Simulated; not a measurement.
Species: No III. Configuration: [Rn] 5f14 (the NIST ground configuration).

Method: non-relativistic Kohn-Sham, LDA (Slater exchange, Perdew-Wang correlation), spin-polarised, spherical densities, point nucleus; relativity is left out, which matters for an element this heavy; computed with a radial shooting solver on a logarithmic mesh with Libxc functionals.

Energy parts (eV):
part                       energy
total                  -892060.98
kinetic                 891839.71
electron-nucleus      -2116734.27
Hartree                 346579.31
exchange-correlation    -13745.73

Orbitals (lengths in bohr, moments of r in powers of bohr):
orbital  occ.  eigenvalue (eV)      <r>
1s          2        -124405.1  0.01482
2s          2        -22036.74  0.06178
2p          6        -21400.73  0.05202
3s          2        -5743.226   0.1526
3p          6        -5423.662   0.1443
3d         10        -4824.524   0.1245
4s          2        -1526.870   0.3199
4p          6        -1373.748   0.3176
4d         10        -1086.158   0.3102
4f         14        -682.8768   0.2906
5s          2        -339.6806   0.6426
5p          6        -276.4456   0.6640
5d         10        -163.5808   0.7212
6s          2         -53.8059    1.481
6p          6         -36.8381    1.675
5f         14         -29.1150   0.9697

The highest occupied level is 5f at -29.115 eV. Virial ratio -V/T = 2.00025. The electron density at the nucleus is 7.677e+05 e/bohr^3. The density falls to 0.001 e/bohr^3 at r = 3.48 bohr. Summed over all electrons, <r^2> = 53.39 bohr^2, which gives a Langevin (diamagnetic) susceptibility term of -42.3 x 10^-6 cm^3/mol.

Run time: the run behind this took 0.51 s (wall time) on one thread (processor not recorded).
